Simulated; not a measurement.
The numbers below are computed, except where a source is named.
Species: the barium ion Ba4+. Configuration: [Kr] 4d10 5s2 5p3 4f1 (not the ground configuration).

Code: a radial shooting solver on a logarithmic mesh with Libxc functionals. Model: scalar-relativistic Kohn-Sham, LDA (Slater exchange, Perdew-Wang correlation), spin-polarised, spherical densities, finite nucleus; open shells are filled with parallel spins first (spin-orbit coupling, left out, can overturn this in heavy ions); Fermi nuclear charge, rms radius 4.8378 fm.

Energy parts (hartree):
part                       energy
total                  -8124.6813
kinetic                 8574.2826
electron-nucleus      -19597.2737
Hartree                 3088.5568
exchange-correlation    -190.2470

Orbitals (lengths in bohr, moments of r in powers of bohr; r(max) is where P^2 peaks):
orbital,occ.,eigenvalue (hartree),r(max)
1s up,1,-1369.086,0.01644
1s down,1,-1369.079,0.01644
2s up,1,-217.5634,0.09297
2s down,1,-217.5592,0.09297
2p up,3,-195.3538,0.07464
2p down,3,-195.3478,0.07464
3s up,1,-46.92074,0.2666
3s down,1,-46.90772,0.2666
3p up,3,-39.79702,0.2607
3p down,3,-39.78347,0.2607
3d up,5,-29.41829,0.2149
3d down,5,-29.40649,0.2149
4s up,1,-10.24237,0.6251
4s down,1,-10.20790,0.6251
4p up,3,-7.94608,0.6540
4p down,3,-7.90961,0.6539
4d up,5,-4.61274,0.6966
4d down,5,-4.56937,0.6960
4f up,1,-1.24299,0.8361
4f down,0,-1.16743,0.8200
5s up,1,-2.57971,1.457
5s down,1,-2.46632,1.449
5p up,3,-1.99149,1.630
5p down,0,-1.87835,1.627

The highest occupied level is 4f up at -33.824 eV. The configuration is held as typed, so some empty levels lie below it. The density falls to 0.001 e/bohr^3 at r = 3.38 bohr. The electron density at the nucleus is 3.33e+05 e/bohr^3 (large components only).

Timing: the calculation behind this took 0.28 s (wall time) on one thread (processor not recorded).
